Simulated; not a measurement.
Correlation energies from several functionals, in hartree. Species: Rg [Rn] 5f14 6d10 7s1; Mn [Ar] 3d5 4s2; Cu [Ar] 3d10 4s1; Ba2+ [Xe]; Br2+ [Ar] 3d10 4s2 4p3. All-electron calculation, non-relativistic Kohn-Sham, exchange-only LDA, spin-polarised, spherical densities, point nucleus. Program: a radial shooting solver on a logarithmic mesh with Libxc functionals. Every spin shell is full or empty, so the densities are truly spherical. Functionals are evaluated on that one density, not self-consistently.

| functional | Rg | Mn | Cu | Ba2+ | Br2+ |
|---|---|---|---|---|---|
| PW92 | -12.082 | -2.0491 | -2.5403 | -5.2957 | -3.0357 |
| Wigner | -6.0189 | -1.2105 | -1.5117 | -2.9007 | -1.6898 |
| Chachiyo | -11.963 | -2.0089 | -2.5002 | -5.2288 | -2.9902 |
| PBE | -7.3444 | -1.0388 | -1.3379 | -2.9739 | -1.6068 |
| P86 | -8.2068 | -1.1882 | -1.5213 | -3.3732 | -1.8286 |
| PW91 | -7.8438 | -1.1342 | -1.4530 | -3.2128 | -1.7487 |
| AM05 | -11.465 | -1.8764 | -2.3370 | -4.9423 | -2.8062 |
| OP (B88) | -6.1156 | -1.0345 | -1.3161 | -2.7191 | -1.5424 |
| SCAN | -7.4009 | -1.0566 | -1.3630 | -2.9653 | -1.6142 |
| r2SCAN | -7.3993 | -1.0647 | -1.3705 | -2.9848 | -1.6271 |
| B95 | -9.1853 | -1.2305 | -1.5956 | -3.6550 | -1.9413 |
| Tao-Mo | -7.2164 | -0.97918 | -1.2743 | -2.8770 | -1.5354 |

Run times: 5 timed runs behind this needed 0.14 to 0.34 s of wall time each (median 0.17 s), on one thread (processor not recorded).
